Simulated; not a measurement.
Rg, configuration [Hg] 5f14 6p5 6d10 7s2 (a chosen configuration; the ground configuration is not known).

Method: Dirac Kohn-Sham, revPBE, spin-unpolarised, spherical densities, point nucleus; open shells fill j = l - 1/2 first; computed with a radial shooting solver on a logarithmic mesh with Libxc functionals.

Energy parts (eV):
part                       energy
total                 -1261141.56
kinetic                1824468.87
electron-nucleus      -3516973.58
Hartree                 450250.53
exchange-correlation    -18887.38

Orbitals (lengths in bohr, moments of r in powers of bohr; <r^-3> diverges for s and p1/2; r(max) is where P^2 peaks; r(90%) holds 90 % of the orbital's charge):
orbital  occ.  eigenvalue (eV)  r(90%)    r(max)  <r^-3>  small-component weight
1s1/2       2        -188170.7  0.0189  0.005325       -                2.04e-01
2s1/2       2        -38068.38  0.0658   0.03499       -                5.02e-02
2p1/2       2        -36845.78  0.0558   0.02306       -                5.03e-02
2p3/2       4        -26489.79  0.0735   0.03496   71530                3.81e-02
3s1/2       2        -10159.31   0.161    0.1009       -                1.76e-02
3p1/2       2        -9620.983   0.154   0.09212       -                1.75e-02
3p3/2       4        -7121.109   0.186    0.1152   19350                1.39e-02
3d3/2       4        -6368.471   0.165   0.08714    3504                1.38e-02
3d5/2       6        -5939.296   0.173   0.09277    2350                1.30e-02
4s1/2       2        -2881.267   0.333    0.2237       -                6.82e-03
4p1/2       2        -2629.767   0.332    0.2186       -                6.70e-03
4p3/2       4        -1920.511   0.392    0.2609    5649                5.30e-03
4d3/2       4        -1555.714   0.388    0.2469   998.7                5.07e-03
4d5/2       6        -1440.846   0.404    0.2578   645.8                4.78e-03
4f5/2       6        -961.8058   0.387    0.2111   175.1                4.43e-03
4f7/2       8        -928.1602   0.394    0.2156   158.8                4.31e-03
5s1/2       2        -737.1314   0.648    0.4465       -                2.56e-03
5p1/2       2        -627.8476   0.666    0.4522       -                2.44e-03
5p3/2       4        -426.8127   0.786    0.5321    1593                1.87e-03
5d3/2       4        -275.1294   0.849    0.5509   253.3                1.63e-03
5d5/2       6        -246.7117   0.886    0.5735   160.2                1.52e-03
5f5/2       6         -68.9560    1.09    0.6211   31.49                1.08e-03
5f7/2       8         -63.1202    1.12    0.6338   28.01                1.04e-03
6s1/2       2        -129.5245    1.33    0.8895       -                7.48e-04
6p1/2       2         -91.3679    1.45    0.9388       -                6.47e-04
6p3/2       3         -50.6034    1.80     1.136   299.3                4.29e-04
6d3/2       4          -9.7936    2.59     1.379   27.87                2.33e-04
6d5/2       6          -6.8438    2.86     1.468   15.86                1.96e-04
7s1/2       2          -9.2165    3.66     2.106       -                1.05e-04

The highest occupied level is 6d5/2 at -6.844 eV. Summed over all electrons, <r^2> = 79.76 bohr^2, which gives a Langevin (diamagnetic) susceptibility term of -63.2 x 10^-6 cm^3/mol.

Cost: the run behind this took 0.29 s on one thread (processor not recorded).
